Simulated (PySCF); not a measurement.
C4H9 (SMILES [CH2-]CCC), charge -1, singlet, geometry from GFN2-xTB; HF/6-31G, IEF-PCM(water) (PySCF).

Starting point, a job that works:

Input for PySCF:
```python
from pyscf import gto, scf, solvent

mol = gto.M(
    atom='''
C     0.82950969    1.91579604   -0.01573161
C     0.74241032    0.40118335   -0.00743166
C    -0.67838814   -0.24985231    0.00619992
C    -0.65989620   -1.77811566    0.01380079
H    -1.67038254   -2.20060116    0.02329053
H     0.23184841    2.28121879    0.87586962
H     0.21891296    2.27221900   -0.90219641
H    -0.13048174   -2.14530323    0.89393110
H    -0.14331564   -2.15423237   -0.87017686
H     1.26261169   -0.00150293   -0.89454849
H     1.27549284    0.00745908    0.87605360
H    -1.22967161    0.09886933   -0.87431902
H    -1.21682837    0.10780496    0.89107124
''',
    basis='6-31g',
    charge=-1,
    verbose=4,
)

mf = scf.RHF(mol)
mf = mf.PCM()
mf.with_solvent.method = 'IEF-PCM'
mf.with_solvent.eps = 78.3553
mf.kernel()
```

It converges to -156.62080 Eh.

Edit:
```diff
 mf.with_solvent.method = 'IEF-PCM'
-mf.with_solvent.eps = 78.3553
+mf.with_solvent.eps = 'water'
 mf.kernel()
```

### Question
What does the program do after this edit?

### Answer
Eps was given the solvent's name. The program stops before any SCF cycle: `TypeError: unsupported operand type(s) for -: 'str' and 'float'`.

Edit:
```diff
 mf = scf.RHF(mol)
-mf = mf.PCM()
-mf.with_solvent.method = 'IEF-PCM'
-mf.with_solvent.eps = 78.3553
+mf.PCM()
 mf.kernel()
```

### Question
What does the program do after this edit?

### Answer
mf.PCM() returns a new object, which wasn't kept. The run ends without an error, but with the wrong result: -156.51116 Eh against -156.62080 Eh for the correct input (68.8 kcal/mol).
